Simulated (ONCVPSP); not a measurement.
# promethium (Pm): ONCV pseudisation with PBE, scalar-relativistic reference atom.

The input file (ONCVPSP 4.0.1):

```
# ATOM AND REFERENCE CONFIGURATION
# atsym  z   nc   nv     iexc    psfile
  Pm 61.00   10    3        4      upf
#
#   n    l    f
    1    0    2.00
    2    0    2.00
    2    1    6.00
    3    0    2.00
    3    1    6.00
    3    2   10.00
    4    0    2.00
    4    1    6.00
    4    2   10.00
    5    0    2.00
    4    3    5.00
    5    1    6.00
    6    0    2.00
#
# PSEUDOPOTENTIAL AND OPTIMIZATION
# lmax
    3
#
#   l,   rc,      ep,       ncon, nbas, qcut
    0    3.30    0.00    3    7    2.00
    1    1.65    0.00    4    8    4.40
    2    3.00    0.26    4    7    2.70
    3    1.15    0.00    3    8   15.70
#
# LOCAL POTENTIAL
# lloc, lpopt,  rc(5),   dvloc0
    4    5    1.15    0.00
#
# VANDERBILT-KLEINMAN-BYLANDER PROJECTORs
# l, nproj, debl
    0    2    0.90
    1    2    0.70
    2    2    3.20
    3    2    3.50
#
# MODEL CORE CHARGE
# icmod, fcfact, rcfact
    0    0.00    0.00
#
# LOG DERIVATIVE ANALYSIS
# epsh1, epsh2, depsh
   -2.00    5.00    0.02
#
# OUTPUT GRID
# rlmax, drl
    6.00    0.01
#
# TEST CONFIGURATIONS
# ncnf
    4
# nvcnf
#   n    l    f
    3
    4    3    5.00
    5    1    6.00
    6    0    1.00
#
    3
    4    3    5.00
    5    1    6.00
    6    0    0.00
#
    3
    4    3    4.00
    5    1    6.00
    6    0    0.00
#
    3
    4    3    3.00
    5    1    6.00
    6    0    0.00
#
```

Command:

```bash
oncvpsp.x < Pm.dat > Pm.out
```

Resulting log (shortened: citation, most of the input echo, consistency checks and plot data are left out):

```
ONCVPSP  (Optimized Norm-Conservinng Vanderbilt PSeudopotential)
scalar-relativistic version 4.0.1

#   n    l    f        energy (Ha)
    1    0    2.00    -1.6546205E+03
    2    0    2.00    -2.6901893E+02
    2    1    6.00    -2.4022769E+02
    3    0    2.00    -5.8664061E+01
    3    1    6.00    -4.9625109E+01
    3    2   10.00    -3.7242315E+01
    4    0    2.00    -1.1664067E+01
    4    1    6.00    -8.6984971E+00
    4    2   10.00    -4.5112857E+00
    5    0    2.00    -1.5387949E+00
    4    3    5.00    -7.9117544E-02
    5    1    6.00    -8.3317548E-01
    6    0    2.00    -1.3017728E-01

Reference configufation results
  iterations    37
  all-electron total energy (Ha)   -1.00205662D+04

Begin loop to  construct optimized pseudo wave functions
and semi-local pseudopoentials for all angular momenta

   Wellstate for l =  0  n =  8
     eigenvalue =   0.7698
     asymptotic potential =   1.2698
     half-point radius =  7.6443

Calculating optimized projector #   1

 for l=   0

    Fraction of norm inside rc  0.251231
    Optimizing pswf for qcut=   2.00 a_B^-1,  ecut=   2.00 Ha
    Residual kinetic energy error=  1.24D-04 Ha

    Energy error per electron        Cutoff
         Ha          eV             Ha
         0.01000     0.27211        0.80
         0.00100     0.02721        1.45
         0.00010     0.00272        2.26
         0.00001     0.00027        7.97

Calculating optimized projector #   2

 for l=   0

    Fraction of norm inside rc  0.162755
    Optimizing pswf for qcut=   2.00 a_B^-1,  ecut=   2.00 Ha
    Residual kinetic energy error=  5.09D-03 Ha

    Energy error per electron        Cutoff
         Ha          eV             Ha
         0.01000     0.27211        1.80
         0.00100     0.02721        3.13
         0.00010     0.00272       11.48
         0.00001     0.00027       24.18

WARNING wellstate: negative energy specified for n= 6 l=  1
WARNING scattering state with energy  0.25000000
WARNING will be used for the first projector

   Wellstate for l =  1  n =  6
     eigenvalue =   0.2500
     asymptotic potential =   0.7500
     half-point radius =  4.6258

Calculating optimized projector #   1

 for l=   1

    Fraction of norm inside rc  0.520402
    Optimizing pswf for qcut=   4.40 a_B^-1,  ecut=   9.70 Ha
    Residual kinetic energy error=  7.86D-03 Ha

    Energy error per electron        Cutoff
         Ha          eV             Ha
         0.01000     0.27211        8.79
         0.00100     0.02721       52.06
         0.00010     0.00272       73.84
         0.00001     0.00027       94.11

Calculating optimized projector #   2

 for l=   1

    Fraction of norm inside rc  0.094576
    Optimizing pswf for qcut=   4.40 a_B^-1,  ecut=   9.70 Ha
    Residual kinetic energy error=  2.99D-03 Ha

    Energy error per electron        Cutoff
         Ha          eV             Ha
         0.01000     0.27211        4.33
         0.00100     0.02721       13.01
         0.00010     0.00272       58.32
         0.00001     0.00027       98.95

WARNING wellstate: localized bound state found for n= 5 l= 2
WARNING this state with energy -0.06626370
WARNING will be used for the first projector

   Wellstate for l =  2  n =  8
     eigenvalue =   3.1337
     asymptotic potential =   3.6337
     half-point radius =  4.6672

Calculating optimized projector #   1

 for l=   2

    Fraction of norm inside rc  0.512219
    Optimizing pswf for qcut=   2.70 a_B^-1,  ecut=   3.65 Ha
    Residual kinetic energy error=  1.41D-02 Ha

    Energy error per electron        Cutoff
         Ha          eV             Ha
         0.01000     0.27211        3.96
         0.00100     0.02721       14.58
         0.00010     0.00272       18.77
         0.00001     0.00027       23.59

Calculating optimized projector #   2

 for l=   2

    Fraction of norm inside rc  0.221913
    Optimizing pswf for qcut=   2.70 a_B^-1,  ecut=   3.65 Ha
    Residual kinetic energy error=  1.15D+00 Ha

    Energy error per electron        Cutoff
         Ha          eV             Ha
         0.01000     0.27211        7.12
         0.00100     0.02721       17.76
         0.00010     0.00272       23.90
         0.00001     0.00027       26.84

   Wellstate for l =  3  n =  6
     eigenvalue =   3.4209
     asymptotic potential =   3.9209
     half-point radius =  2.8083

Calculating optimized projector #   1

 for l=   3

    Fraction of norm inside rc  0.675874
    Optimizing pswf for qcut=  15.69 a_B^-1,  ecut= 123.15 Ha
    Residual kinetic energy error=  5.77D-05 Ha

    Energy error per electron        Cutoff
         Ha          eV             Ha
         0.01000     0.27211       83.79
         0.00100     0.02721       97.37
         0.00010     0.00272      111.00

Calculating optimized projector #   2

 for l=   3

    Fraction of norm inside rc  0.070235
    Optimizing pswf for qcut=  15.69 a_B^-1,  ecut= 123.15 Ha
    Residual kinetic energy error=  2.04D-06 Ha

    Energy error per electron        Cutoff
         Ha          eV             Ha
         0.01000     0.27211       81.76
         0.00100     0.02721       96.83
         0.00010     0.00272      108.14
         0.00001     0.00027      116.96

Construct Vanderbilt / Kleinmman-Bylander projectors

B matrix Hermiticity error, ll=   0
   1   2   -2.6418E-05

  Orthonormal projector coefficients  4.1965E+00  3.8368E-01

B matrix Hermiticity error, ll=   1
   1   2    9.9439E-05

  Orthonormal projector coefficients  1.1430E+01  3.3305E+00

B matrix Hermiticity error, ll=   2
   1   2    9.7324E-05

  Orthonormal projector coefficients  4.8621E+00 -1.7616E+00

B matrix Hermiticity error, ll=   3
   1   2   -6.0460E-04

  Orthonormal projector coefficients -2.0757E+01 -5.4250E+00

Pseudoatom total energy  -48.525395

Diagnostic tests using Vanderbilt-Kleinman-Bylander pseudopotentials
  1 or more projectors used as specified by nproj input data

   l    rcore       rmatch      e in        delta e   norm test  slope test

   0   3.3119408   3.4124985  -0.1301773   0.0000013   1.0000021   0.9999353
   0   3.3119408   3.4124985   0.7698227   0.0000144   1.0001842   1.0001842

   1   1.6546906   1.7049306  -0.8331755  -0.0000069   1.0000849   1.0001082
   1   1.6546906   1.7049306   0.2500000   0.0000003   1.0002565   1.0002565

   2   3.0096422   3.1010215  -0.0662637   0.0000001   1.0000102   1.0000093
   2   3.0096422   3.1010215   3.1337363   0.0000014   0.9999711   0.9999711

   3   1.1556810   1.1907699  -0.0791175   0.0000075   1.0002064   1.0001176
   3   1.1556810   1.1907699   3.4208825   0.0000579   1.0004963   1.0004963

 Testing for bound ghosts
   n   l    E NL Schr. Eq   E Basis Diag.   E Cutoff

       0                      -10.338801     16.95  WARNING - GHOST(-)
       0                       -0.439215     16.95  WARNING - GHOST(-)
   1   0       -0.130176       -0.128127     16.95

   2   1       -0.833182       -0.832201    110.21

   3   2       -0.066264       -0.063861     28.44

   4   3       -0.079110       -0.067596    290.83

 Testing for highly-localized positive-energy ghosts
       l    <radius>/rc     E Basis Diag.   E Cutoff

       1        0.512104        4.278073    110.21  WARNING - GHOST(+)

       2        0.273969        3.826354     28.44  WARNING - GHOST(+)

Test configuration 0

   n   l     f        eae           eps        diff
   1   0  2.0000-1654.62048062
   2   0  2.0000 -269.01893311
   2   1  6.0000 -240.22769498
   3   0  2.0000  -58.66406066
   3   1  6.0000  -49.62510933
   3   2 10.0000  -37.24231527
   4   0  2.0000  -11.66406730
   4   1  6.0000   -8.69849714
   4   2 10.0000   -4.51128569
   5   0  2.0000   -1.53879494
   4   3  5.0000   -0.07911754   -0.07911009    7.45D-06
   5   1  6.0000   -0.83317548   -0.83318237   -6.88D-06
   6   0  2.0000   -0.13017728   -0.13017596    1.32D-06

    Total energies and differences
      AE_ref= -1.00205662D+04  AE_tst= -1.00205662D+04  dif=  0.00D+00
      PS_ref= -4.85253955D+01  PS_tst= -4.85253955D+01  dif=  8.53D-14
      PSP excitation error= -8.53D-14

Test configuration 1

psatom: WARNING lschvkbb convergence error n,l,iter=   1   0  31
ea(ii),et,emin,emax -2.226270E-01 -2.268532E-01 -2.268532E-01 -2.268532E-01
run_config: WARNING for fully non-local PS atom, stg. 1
 WARNING no output for configuration 2

Test configuration 2

psatom: WARNING lschvkbb convergence error n,l,iter=   1   0  17
ea(ii),et,emin,emax -2.196889E-01 -2.275178E-01 -2.275178E-01 -2.275178E-01
run_config: WARNING for fully non-local PS atom, stg. 1
 WARNING no output for configuration 3

Test configuration 3

psatom: WARNING lschvkbb convergence error n,l,iter=   4   3   3
ea(ii),et,emin,emax -7.911009E-02 -8.702110E-02 -8.702110E-02 -8.702110E-02
run_config: WARNING for fully non-local PS atom, stg. 1
 WARNING no output for configuration 4

Test configuration 4

psatom: WARNING lschvkbb convergence error n,l,iter=   4   3   3
ea(ii),et,emin,emax -7.911009E-02 -8.702110E-02 -8.702110E-02 -8.702110E-02
run_config: WARNING for fully non-local PS atom, stg. 1
 WARNING no output for configuration 5
```

Note: ghosts flagged at negative energy: s at -281.3 eV, s at -12.0 eV; GHOST(+) flagged for d at 104.1 eV, p at 116.4 eV. A true bound ghost makes a file unfit for plane-wave use.

The run took about 6.8 s on one core of a shared server CPU.
